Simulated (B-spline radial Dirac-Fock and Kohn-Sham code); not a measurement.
Magnetic form factor of the 3d shell of Pa⁶⁷⁺

System: Pa⁶⁷⁺, [Ar] 3d6.

These are calculated numbers from a radial finite-basis atomic code; the model is configuration-average Dirac-Fock orbitals. ⟨j_K⟩ is the integral of the 3d radial density with the spherical Bessel function j_K(4πsr), s = sin θ/λ.

| s (Å⁻¹) | ⟨j0⟩ | ⟨j2⟩ | ⟨j4⟩ |
| --- | --- | --- | --- |
| 0 | 1.0000 | 0.0000 | 0.0000 |
| 0.08 | 0.9990 | 0.0004 | 0.0000 |
| 0.1 | 0.9985 | 0.0006 | 0.0000 |
| 0.11 | 0.9982 | 0.0007 | 0.0000 |
| 0.13 | 0.9975 | 0.0010 | 0.0000 |
| 0.16 | 0.9962 | 0.0015 | 0.0000 |
| 0.18 | 0.9952 | 0.0019 | 0.0000 |
| 0.22 | 0.9928 | 0.0029 | 0.0000 |
| 0.25 | 0.9907 | 0.0037 | 0.0000 |
| 0.3 | 0.9867 | 0.0053 | 0.0000 |
| 0.35 | 0.9819 | 0.0072 | 0.0000 |
| 0.41 | 0.9752 | 0.0099 | 0.0000 |
| 0.48 | 0.9662 | 0.0134 | 0.0001 |
| 0.57 | 0.9527 | 0.0187 | 0.0001 |
| 0.67 | 0.9352 | 0.0255 | 0.0003 |
| 0.78 | 0.9133 | 0.0340 | 0.0005 |
| 0.92 | 0.8814 | 0.0462 | 0.0009 |
| 1.08 | 0.8403 | 0.0615 | 0.0017 |
| 1.27 | 0.7862 | 0.0812 | 0.0031 |
| 1.49 | 0.7180 | 0.1049 | 0.0056 |

Radial moments of the shell: ⟨r²⟩ = 0.02024, ⟨r⁴⟩ = 0.0006873, ⟨r⁶⟩ = 3.521e-05 in powers of bohr.
